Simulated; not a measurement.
Al(SMe2)Me3 (C₅H₁₅AlS). Total charge 0; triplet. Geometry PBE-D4/def2-SVP, that of the neutral singlet.

```xyz
22

Al   -0.804    0.679   -0.257
S     1.605    0.000    0.094
C     1.731   -1.517   -0.904
C     1.563   -0.696    1.774
H     0.889   -2.199   -0.682
H     2.703   -2.014   -0.716
H     1.677   -1.201   -1.963
H     0.713   -1.397    1.885
H     2.522   -1.203    1.998
H     1.426    0.158    2.464
C    -1.737   -1.069   -0.015
H    -2.838   -0.897   -0.014
H    -1.515   -1.581    0.948
H    -1.545   -1.798   -0.833
C    -0.636    1.368   -2.116
H    -1.622    1.736   -2.479
H    -0.310    0.597   -2.848
H     0.067    2.224   -2.198
C    -0.935    1.990    1.236
H    -1.919    2.508    1.199
H    -0.164    2.788    1.184
H    -0.872    1.524    2.243
```

At PBE-D4/def2-TZVP, r2SCAN-D4/def2-TZVP the gap within one spin of the charge 0 triplet nearly closes, so an electron or hole may be smeared out by delocalisation error. At PBE0-D4/def2-TZVP a singlet of charge 0 lies 5.58 eV below the triplet at the same geometry.

Estimate the α-spin orbital energies around the gap (eV) with PBE-D4/def2-TZVP, r2SCAN-D4/def2-TZVP, PBE0-D4/def2-TZVP.


```csv
orbital,PBE-D4/def2-TZVP,r2SCAN-D4/def2-TZVP,PBE0-D4/def2-TZVP
HOMO−5,-8.94,-9.06,-10.07
HOMO−4,-8.24,-8.74,-10.01
HOMO−3,-7.05,-7.65,-8.76
HOMO−2,-6.58,-6.67,-7.42
HOMO−1,-6.38,-6.31,-7.16
HOMO,-0.96,-1.24,-2.16
LUMO,-0.33,-0.28,0.22
LUMO+1,-0.18,0.32,0.64
LUMO+2,0.25,0.66,1.06
LUMO+3,0.81,1.34,1.64
LUMO+4,0.97,1.51,1.81
LUMO+5,1.04,1.58,1.83
β HOMO,-6.17,-6.19,-7.08
β LUMO,-6.13,-6.11,-5.49
```

Wall times with 22 atoms in the input: PBE0-D4/def2-TZVP single point, 4.8 s; PBE-D4/def2-TZVP single point, 5.5 s; r2SCAN-D4/def2-TZVP single point, 8.6 s. They ran on one NVIDIA H100 GPU, with 2 threads of AMD EPYC 7R13. The times give a sense of scale, and aren't a controlled comparison. The hosts and some GPUs were shared with other jobs. The program was a development build.
